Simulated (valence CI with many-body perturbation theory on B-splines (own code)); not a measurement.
E1 line list for Fr V

Computed by relativistic CI+MBPT: five valence electrons over a frozen Dirac-Fock core [Xe] 4f14 5d10, radial functions for each j: 9 s, 9 p, 8 d, 6 f, 3 g, 1 h, with the one-electron correlation potential Σ1, the two-electron term Σ2, the three-electron term Σ3, Breit, model QED; selected CI, second order for the rest, scaled by the run's own slope (own B-spline code, finite nucleus).

No measured spectrum was set against this ion. As an estimate, levels hold to about 250 cm⁻¹ or 0.2 % of their energy and the worst to 1 %, as in measured heavy ions of charge 2 to 7; those with d or f electrons hold less well. Core correlation moves these levels by up to 11000 cm⁻¹, and in measured spectra 5 to 20 % of such shifts remained as error; rates that hang on mixing are uncertain with them. Among the levels kept, up to 590 cm⁻¹ of a level comes from second order outside the variational space, and about a tenth of that is noise between levels of different J, which matters for small intervals.

Lines 51 to 100 of 221 in falling wavelength, among levels below 220230 cm⁻¹, chosen from the strongest by gf and those to the six lowest levels. Wavelengths and rates use the calculated energies, so an error of 300 cm⁻¹ moves a line at 5083 Å by 1.5 % and its rate by three times that or more. Electric multipoles are in the length gauge, E1 and E2 with the static RPA response of the core. Weak lines are less certain than strong ones. Lines between different terms over intervals too small for the method are left out, as are lines whose strength nearly cancels. The highest levels of a list are the least certain.

Levels are named by their leading jj configuration (3d3/2^4 stands for four electrons in 3d with j = 3/2), which in mixed levels can hold well under half, so a name can repeat and another be missing. Letters in brackets count levels of one name in rising energy.

```
λ vac (Å)                               Upper                               Lower   A (s⁻¹)  S (a.u.)
     5083      (5f7/2 6s^2 6p1/2 6p3/2) J=3/2      (6s^2 6p1/2 6p3/2 6d5/2) J=1/2  2.13e+06  5.51e-01
     5038  (5f7/2 6s^2 6p1/2 6p3/2) J=7/2 [b]      (6s^2 6p1/2 6p3/2 6d3/2) J=7/2  1.87e+06  9.44e-01
     4925  (5f5/2 6s^2 6p1/2 6p3/2) J=5/2 [b]      (6s^2 6p1/2 6p3/2 6d3/2) J=7/2  6.62e+05  2.34e-01
     4885          (5f7/2 6s^2 6p1/2^2) J=7/2          (6s 6p1/2^2 6p3/2^2) J=5/2  8.24e+06  3.79e+00
     4747  (5f5/2 6s^2 6p1/2 6p3/2) J=3/2 [b]  (6s^2 6p1/2 6p3/2 6d5/2) J=5/2 [a]  5.44e+05  1.15e-01
     4679  (5f7/2 6s^2 6p1/2 6p3/2) J=5/2 [a]  (6s^2 6p1/2 6p3/2 6d3/2) J=5/2 [a]  6.20e+05  1.88e-01
     4662  (5f7/2 6s^2 6p1/2 6p3/2) J=9/2 [b]      (6s^2 6p1/2 6p3/2 6d5/2) J=9/2  3.83e+05  1.92e-01
     4590  (5f7/2 6s^2 6p1/2 6p3/2) J=7/2 [b]  (6s^2 6p1/2 6p3/2 6d5/2) J=7/2 [a]  2.79e+05  1.07e-01
     4450  (5f5/2 6s^2 6p1/2 6p3/2) J=7/2 [b]      (6s^2 6p1/2 6p3/2 6d5/2) J=9/2  2.15e+05  7.49e-02
     3896  (5f5/2 6s^2 6p1/2 6p3/2) J=7/2 [b]  (6s^2 6p1/2 6p3/2 6d5/2) J=5/2 [a]  2.62e+05  6.11e-02
     3860  (5f5/2 6s^2 6p1/2 6p3/2) J=5/2 [b]  (6s^2 6p1/2 6p3/2 6d3/2) J=3/2 [a]  2.09e+06  3.55e-01
     3793  (5f7/2 6s^2 6p1/2 6p3/2) J=9/2 [b]      (6s^2 6p1/2 6p3/2 6d3/2) J=7/2  9.25e+05  2.49e-01
     3779  (5f5/2 6s^2 6p1/2 6p3/2) J=5/2 [b]  (6s^2 6p1/2 6p3/2 6d3/2) J=5/2 [a]  4.04e+06  6.46e-01
     3756  (5f5/2 6s^2 6p1/2 6p3/2) J=3/2 [b]  (6s^2 6p1/2 6p3/2 6d5/2) J=3/2 [a]  9.86e+05  1.03e-01
     3652  (5f5/2 6s^2 6p1/2 6p3/2) J=7/2 [b]      (6s^2 6p1/2 6p3/2 6d3/2) J=7/2  7.04e+05  1.35e-01
     3545  (5f7/2 6s^2 6p1/2 6p3/2) J=5/2 [b]  (6s^2 6p1/2 6p3/2 6d5/2) J=5/2 [a]  6.09e+06  8.04e-01
     3534  (5f7/2 6s^2 6p1/2 6p3/2) J=9/2 [b]  (6s^2 6p1/2 6p3/2 6d5/2) J=7/2 [a]  8.52e+05  1.85e-01
     3524  (5f5/2 6s^2 6p1/2 6p3/2) J=3/2 [b]  (6s^2 6p1/2 6p3/2 6d3/2) J=3/2 [a]  5.06e+06  4.37e-01
     3493          (6s^2 6p1/2^2 7p3/2) J=3/2  (6s^2 6p1/2 6p3/2 6d5/2) J=3/2 [a]  1.30e+06  1.10e-01
     3456  (5f5/2 6s^2 6p1/2 6p3/2) J=3/2 [b]  (6s^2 6p1/2 6p3/2 6d3/2) J=5/2 [a]  6.68e+05  5.44e-02
     3291      (5f5/2 6s^2 6p1/2 6p3/2) J=1/2  (6s^2 6p1/2 6p3/2 6d3/2) J=3/2 [a]  2.74e+06  9.63e-02
     3264          (6s^2 6p1/2^2 7p1/2) J=1/2          (6s 6p1/2^2 6p3/2^2) J=1/2  3.91e+07  1.34e+00
     3259  (5f5/2 6s^2 6p1/2 6p3/2) J=5/2 [a]          (6s 6p1/2^2 6p3/2^2) J=3/2  8.84e+06  9.05e-01
     3076          (6s^2 6p1/2^2 7p1/2) J=1/2          (6s 6p1/2^2 6p3/2^2) J=3/2  9.28e+06  2.67e-01
     3031  (6s^2 6p1/2 6p3/2 6d3/2) J=5/2 [b]          (5f7/2 6s^2 6p1/2^2) J=7/2  6.71e+05  5.53e-02
     2981  (5f5/2 6s^2 6p1/2 6p3/2) J=7/2 [b]  (6s^2 6p1/2 6p3/2 6d3/2) J=5/2 [a]  4.81e+05  5.04e-02
     2933      (5f7/2 6s^2 6p1/2 6p3/2) J=3/2  (6s^2 6p1/2 6p3/2 6d5/2) J=3/2 [a]  3.40e+06  1.69e-01
     2909  (5f5/2 6s^2 6p1/2 6p3/2) J=3/2 [a]          (6s 6p1/2^2 6p3/2^2) J=3/2  2.62e+06  1.27e-01
     2771  (5f7/2 6s^2 6p1/2 6p3/2) J=5/2 [b]  (6s^2 6p1/2 6p3/2 6d3/2) J=5/2 [a]  2.60e+06  1.64e-01
     2718  (5f7/2 6s^2 6p1/2 6p3/2) J=5/2 [a]          (6s 6p1/2^2 6p3/2^2) J=3/2  1.25e+06  7.44e-02
     2679          (6s^2 6p1/2^2 7p1/2) J=1/2             (6s^2 6p1/2^2 7s) J=1/2  2.67e+08  5.06e+00
     2502  (5f5/2 6s^2 6p1/2 6p3/2) J=5/2 [a]          (6s^2 6p1/2^2 6d5/2) J=5/2  1.34e+06  6.21e-02
     2387  (5f5/2 6s^2 6p1/2 6p3/2) J=5/2 [b]          (6s 6p1/2^2 6p3/2^2) J=3/2  1.60e+07  6.45e-01
     2354  (5f5/2 6s^2 6p1/2 6p3/2) J=3/2 [b]          (6s 6p1/2^2 6p3/2^2) J=1/2  4.35e+06  1.12e-01
     2296  (5f7/2 6s^2 6p1/2 6p3/2) J=7/2 [a]          (6s^2 6p1/2^2 6d5/2) J=5/2  1.32e+07  6.33e-01
     2273          (6s^2 6p1/2^2 6d3/2) J=3/2                (6s^2 6p3/2^3) J=3/2  5.15e+04  1.19e-03
     2254  (5f5/2 6s^2 6p1/2 6p3/2) J=3/2 [b]          (6s 6p1/2^2 6p3/2^2) J=3/2  9.43e+06  2.13e-01
     2247          (6s^2 6p1/2^2 7p3/2) J=3/2          (6s 6p1/2^2 6p3/2^2) J=1/2  1.17e+08  2.62e+00
     2247      (5f5/2 6s^2 6p1/2 6p3/2) J=1/2          (6s 6p1/2^2 6p3/2^2) J=1/2  2.84e+07  3.19e-01
     2170  (5f7/2 6s^2 6p1/2 6p3/2) J=5/2 [a]          (6s^2 6p1/2^2 6d5/2) J=5/2  1.19e+06  3.61e-02
     2157          (6s^2 6p1/2^2 7p3/2) J=3/2          (6s 6p1/2^2 6p3/2^2) J=3/2  5.49e+06  1.09e-01
     2157      (5f5/2 6s^2 6p1/2 6p3/2) J=1/2          (6s 6p1/2^2 6p3/2^2) J=3/2  4.18e+06  4.14e-02
     2138          (6s 6p1/2^2 6p3/2^2) J=5/2                (6s^2 6p3/2^3) J=3/2  1.37e+05  3.95e-03
     2033  (5f5/2 6s^2 6p1/2 6p3/2) J=3/2 [b]             (6s^2 6p1/2^2 7s) J=1/2  1.87e+07  3.10e-01
     2002      (5f7/2 6s^2 6p1/2 6p3/2) J=3/2          (6s 6p1/2^2 6p3/2^2) J=1/2  2.08e+07  3.29e-01
     1972  (5f7/2 6s^2 6p1/2 6p3/2) J=7/2 [b]          (6s^2 6p1/2^2 6d5/2) J=5/2  1.12e+07  3.40e-01
     1954  (5f5/2 6s^2 6p1/2 6p3/2) J=5/2 [b]          (6s^2 6p1/2^2 6d5/2) J=5/2  1.23e+07  2.72e-01
     1953          (6s^2 6p1/2^2 7p3/2) J=3/2             (6s^2 6p1/2^2 7s) J=1/2  4.60e+08  6.77e+00
     1953      (5f5/2 6s^2 6p1/2 6p3/2) J=1/2             (6s^2 6p1/2^2 7s) J=1/2  4.83e+06  3.55e-02
     1941  (5f7/2 6s^2 6p1/2 6p3/2) J=5/2 [b]          (6s 6p1/2^2 6p3/2^2) J=3/2  2.10e+06  4.54e-02
```

Time and hardware: the run behind this took 14 min (wall time) on one thread of Intel Xeon at 2.3 GHz. The host was shared with other jobs, which can slow a run.
